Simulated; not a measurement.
Relaxations of different proposals for one formula. TiCl2(OH)2. Multiplicity 1 throughout.

Level of theory: PBE0/def2-TZVP, restricted.

```tsv
	start	first stationary point	final structure	point group	ΔE (kcal/mol)
A	tetrahedral	first-order saddle (Cs; tetrahedral; against the end: sorted bond angles differing by up to 17°; H–O–Ti–O torsions 31° against 0/180°)	same bonds, tetrahedral	Cs	0.0
B	square planar, trans Cl/O, Cl/O	minimum	same bonds, tetrahedral; against A: sorted bond angles differing by up to 8°; H–O–Ti–O torsions 180° against 0/180°	C2v	0.1
C	square pyramidal with the centre at the apex	minimum	same bonds, tetrahedral; against A: sorted bond angles differing by up to 8°; H–O–Ti–O torsions 180° against 0/180°	C2v	0.1
D	square pyramidal with the centre at the apex	minimum	same bonds, tetrahedral; against A: sorted bond angles differing by up to 8°; H–O–Ti–O torsions 180° against 0/180°	C2v	0.1
E	square planar, trans Cl/O, Cl/O	minimum	same bonds, tetrahedral; against A: sorted bond angles differing by up to 8°; H–O–Ti–O torsions 180° against 0/180°	C2v	0.1
```

A symmetric start tends to keep its symmetry and may stop on a saddle point; such points were followed down their imaginary modes. ΔE is the electronic energy of the final structure above the lowest one found. Bonds are judged by distance (1.2 times the sum of covalent radii, 1.32 for bridging hydrogen, 1.5 where pieces are held stiffly; atoms across a flat four-ring of two O, N, S or halogen bridges, and doubly bridged s-block atoms, are not joined). An optimiser finds the nearest stationary point, so a lower structure may exist.
